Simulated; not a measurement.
Spin states of FeO ([O]=[Fe]). Each multiplicity (3, 5, 7) was relaxed separately from this start (or a copy with other small noise):

```xyz
2

Fe     0.0096    -0.0159    -0.7955
O     -0.0096     0.0159     0.7955
```

Charge 0. Energies are electronic, without zero-point terms. Only these multiplicities were tried. The multiplicity alone is fixed; the spatial state is the one that the search reached.

Task: Give the order of the spin states from r2SCAN/def2-TZVP (unrestricted).

Result: Quintet < septet < triplet. The quintet lies lowest; the septet follows 17.0 kcal/mol above it.

```json
[
 {"state": "triplet", "ΔE (kcal/mol)": "22.7", "<S²>": "3.02", "point group": "C∞v", "bonding": "same bonds", "Hessian": "minimum"},
 {"state": "quintet", "ΔE (kcal/mol)": "0.0", "<S²>": "6.03", "point group": "C∞v", "bonding": "same bonds", "Hessian": "minimum"},
 {"state": "septet", "ΔE (kcal/mol)": "17.0", "<S²>": "12.01", "point group": "C∞v", "bonding": "same bonds", "Hessian": "minimum"}
]
```

- triplet: Bonds (Å): Fe1–O2 1.582.
- quintet: Bond lengths (Å): Fe1–O2 1.590.
- septet: Bond lengths (Å): Fe1–O2 1.669.

triplet: <S²> is 3.02 against 2.00 for a pure state, so the energy is that of a mixture of spin states.
